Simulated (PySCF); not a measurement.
Compound: C₄H₆NSi (doublet state).
Geometry (GFN2-xTB, Å), atoms numbered from 1 in this order:
```
atom  x, y, z in Å
N1     3.478    0.476   -0.482
C2     2.398    0.614   -0.124
Si3    0.625    0.842    0.430
C4    -0.647    0.714   -0.909
C5    -1.219   -0.574   -0.438
C6    -0.296   -0.809    0.777
H7     0.640    1.906    1.436
H8    -0.995    1.263   -1.769
H9    -1.162   -1.366   -1.191
H10   -2.276   -0.489   -0.165
H11   -0.838   -0.858    1.717
H12    0.294   -1.718    0.692
```

The species is `N#C[Si@H]1[CH]CC1` [radical].

Method: PySCF 2.14.0, UKS B3LYP, pcH-1 on C H N Si, non-relativistic, mean-field spin-orbit, GIAO. Geometry: GFN2-xTB; no solvent, vibrations or thermal averaging. A GFN2-xTB geometry isn't a minimum of the functional, and hyperfine couplings can be far from their values at a DFT geometry. No stability test was run, so a lower SCF solution isn't excluded.

Largest spin populations (Mulliken): C4 (+0.97) and C5 (-0.09). C4 is the only atom above +0.15. The positive populations add up to 1.12 and the negative ones to -0.12, together 2S = 1. The angles at C4 add up to 360.0°, so it is planar; its axial dipolar tensor and the negative coupling of its proton fit spin in a p orbital normal to that plane.

McConnell's relation a(H) = Q·ρ ties the coupling of a proton on a planar π carbon to the spin population of that carbon. What Q do the computed values give?

| H | C | ρ(C) | a(H) (G) | a/ρ (G) |
| --- | --- | --- | --- | --- |
| H8 | C4 | +0.974 | -19.88 | -20.4 |

One proton gives one ratio, Q = -20.4 G, and no test of linearity. In every row coupling and population have opposite signs.

List the C–H protons on four-coordinate carbons next to a three-coordinate spin centre, with their couplings and θ (C–H bond against the normal to the plane of the centre's neighbours, projected along the bond that joins the two).

| β H | on | centre | θ (°) | cos²θ | a (G) |
| --- | --- | --- | --- | --- | --- |
| H9 | C5 | C4 | 31 | 0.73 | +45.35 |
| H10 | C5 | C4 | 29 | 0.77 | +46.68 |

Couplings in gauss use g_iso = 2.0026.

Time and hardware: the PySCF run behind this (12 atoms in its input) took 41 s (wall time) on one thread of Arm Neoverse V1, with a peak memory of 0.84 GiB. The host was shared, so the time is rough.
